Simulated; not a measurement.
Consider the formal exchange of groups at a Zn–H bond: `[SiH3][N]([SiH3])[ZnH]` + `ClC1(I)CO1` → `[SiH3][N]([SiH3])[Zn][Cl]` + `IC1CO1`.

Isolated molecules relaxed with PBE0-D4/def2-TZVP; ΔE leaves out vibrations. CCSD(T)/CBS is the MP2 limit (def2-TZVPP, def2-QZVPP) plus CCSD(T) − MP2 in def2-TZVPP, frozen cores. def2 core potentials past Kr. For I outer-core shells are correlated without core-valence functions, which leaves a few kJ/mol of doubt a bond. Scalar relativity is left out up to krypton. One conformer a species, not always the lowest.

| species | HF/def2-TZVPP energy (Eh) |
| --- | --- |
| `[SiH3][N]([SiH3])[ZnH]` | -2414.28214 |
| `ClC1(I)CO1` | -907.92726 |
| `[SiH3][N]([SiH3])[Zn][Cl]` | -2873.29084 |
| `IC1CO1` | -449.00587 |

**Question.** Work out ΔE.

**Answer.** ΔE = (-2873.29084) + (-449.00587) − (-2414.28214) − (-907.92726) = -0.08731 Eh = -229.2 kJ/mol. CCSD(T)/CBS gives -197.1 kJ/mol.

Largest T1 diagnostic among the species: 0.015.

In def2-TZVPP, CCSD(T) changes the Hartree–Fock value by +38.9 kJ/mol (the triples alone add +7.1 kJ/mol) and MP2 changes it by +41.0 kJ/mol. At CCSD(T), def2-SVP lies +11.2 kJ/mol from the extrapolated value and def2-TZVPP +6.7 kJ/mol.

Wall-clock times of runs on species here (7 to 11 atoms): PBE0-D4/def2-TZVPP single point (4 runs), 3 to 6.5 s each; PBE0-D4/def2-TZVP vibrational analysis (4 runs), 2 to 3.1 min each. They ran on 2 to 4 threads of various Arm Neoverse and Intel Xeon processors. The hosts were shared, and the program was a development build.
